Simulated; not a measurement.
Reactions of `[OH][Au]`.

Isolated molecules relaxed with PBE0-D4/def2-TZVP; ΔE leaves out vibrations. CBS: MP2 limit from def2 TZ/QZ plus the TZ coupled-cluster correction, frozen cores. This one scheme is used for every species, atoms too. No spin–orbit coupling; open shells (•) take unrestricted orbitals. Spin–orbit coupling would lower the free atoms: a little for O. Elements past krypton have def2 core potentials. Bonds to Au, Br, Ge, Sn are less sure, by a few kJ/mol each and by 10 to 20 or more in all where they break to atoms, as the def2 sets lack core-valence functions. Scalar relativity is left out up to krypton. Each species was taken in one conformer, which may not be the lowest.

Q: Order these by ΔE at CCSD(T)/CBS, lowest first. (Estimate.)
A. `[OH][Au]` + `C[O][Sn]([O]C)([O]C)[O]C` → `C[O][Au]` + `C[O][Sn]([OH])([O]C)[O]C`
B. `[OH][Au]` + H₂ → `[AuH]` + H₂O
C. `[OH][Au]` → Au• + `[OH]`•
D. `[OH][Au]` → Au• + H• + O•
E. `[OH][Au]` + H–F → `[F][Au]` + H₂O
F. `[OH][Au]` + `N[SiH](F)F` → `[AuH]` + `N[Si](O)(F)F`
G. `[OH][Au]` + dimethylamine → `C[N](C)[Au]` + H₂O
H. `[OH][Au]` + `[GeH][Br]` → `[Br][Au]` + `[OH][GeH]`

A: F (-244.4 kJ/mol), B (-147.7 kJ/mol), H (-119.7 kJ/mol), G (-44.7 kJ/mol), A (-3.8 kJ/mol), E (+12.2 kJ/mol), C (+240.8 kJ/mol), D (+690.8 kJ/mol).

Largest T1 diagnostic: 0.033, for `C[O][Au]`, so its coupled-cluster energy is less sure.

Wall-clock times of runs on species here (2 to 21 atoms): PBE0-D4/def2-TZVP relaxation (17 runs), 0.15 to 30 s each on 2 to 4 threads, plus one NVIDIA H100 GPU for 2 of the runs; PBE0-D4/def2-TZVP vibrational analysis (15 runs), 0.15 s to 1.8 min each on 2 to 4 threads. They ran on AMD EPYC 7R13 or Arm Neoverse V1 (where recorded). Some hosts and some GPUs were shared, and the program was a development build.
